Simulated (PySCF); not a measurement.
C2F3, doublet, geometry from GFN2-xTB. Base run: PySCF with PBE0/cc-pVDZ.

The PySCF input:
```python
from pyscf import gto, scf, dft

mol = gto.Mole()
mol.atom = '''
    C    -0.020970    0.188015    0.950683
    C     0.006310    0.221824   -0.350256
    F    -0.034822   -0.774284    1.829280
    F     0.015706    1.338809   -1.053298
    F     0.028890   -0.837751   -1.176267
'''
mol.basis = 'cc-pvdz'
mol.charge = 0
mol.spin = 1
mol.verbose = 4
mol.build()

mf = dft.UKS(mol)
mf.xc = 'pbe0'
mf.kernel()
mo_i, mo_e, stable_i, stable_e = mf.stability(internal=True, external=False, return_status=True, nroots=6, tol=1e-6)
print('internally stable:', stable_i, ' externally stable:', stable_e)
if not stable_i:
    umf = mf.copy()
    umf.scf_summary = {}
    umf.kernel(umf.make_rdm1(mo_i, mf.mo_occ))
```

The bond that is stretched is that between atoms 5 and 2. A test that says stable can miss a lower solution.

Variants of this job, named by their change:

```tsv
change	ΔE vs base (eV)	<S^2>	E after following the instability (Eh)	<S^2> there	stability test says	outcome
base	0.00	0.763	-	-	internally stable (external not tested)	converged
bond × 1.25	1.38	0.768	-	-	internally stable (external not tested)	converged
bond × 1.5	3.91	0.759	-375.13321	0.87	internal instability	converged
bond × 1.8	4.30	0.753	-375.10145	0.99	internal instability	converged
bond × 2.2	4.30	0.751	-375.08552	0.97	internal instability	converged
bond × 3.0	-	-	-	-	-	not converged
```

On stretching, the SCF can end on different states; <S^2> shows the spin contamination of each.
